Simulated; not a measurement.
Someone proposes this structure and relaxes it. [Al(OH)3]+ (intended: bonds 3 Al–O, 3 H–O), bond Al1-O6 stretched by 0.9 A.

```xyz
7

Al    -0.2177     0.0044    -0.1307
O     -1.2998    -1.2539    -0.0502
H     -2.1499    -1.4128    -0.4360
O     -0.5671     1.3338    -1.0587
H     -0.1341     2.1482    -1.2784
O      1.9760    -0.1042     1.1798
H      2.3925    -0.7155     1.7740
```
Charge +1, spin multiplicity 2.

Q: Describe the outcome of relaxing it with PBE0/def2-TZVP, unrestricted.

A: After 21 energy evaluations the energy has fallen by 38.9 kcal/mol and the intended bonds are there. Against the start: Newly counted as bonds: Al1–O6 (2.56 → 1.72 Å). The end point (C1): minimum.

Final geometry:
Distances (Å): Al1–O2 1.729, Al1–O4 1.615, Al1–O6 1.724, O2–H3 0.969, O4–H5 0.954, O6–H7 0.968; angles (°): O2–Al1–O4 132.9, O2–Al1–O6 85.0, O4–Al1–O6 142.1, Al1–O2–H3 131.0, Al1–O4–H5 146.7, Al1–O6–H7 132.1.

At the end point <S²> = 0.76. Bonds are judged by distance (1.2 times the sum of covalent radii, 1.32 for bridging hydrogen, 1.5 where pieces are held stiffly; atoms across a flat four-ring of two O, N, S or halogen bridges, and doubly bridged s-block atoms, are not joined).
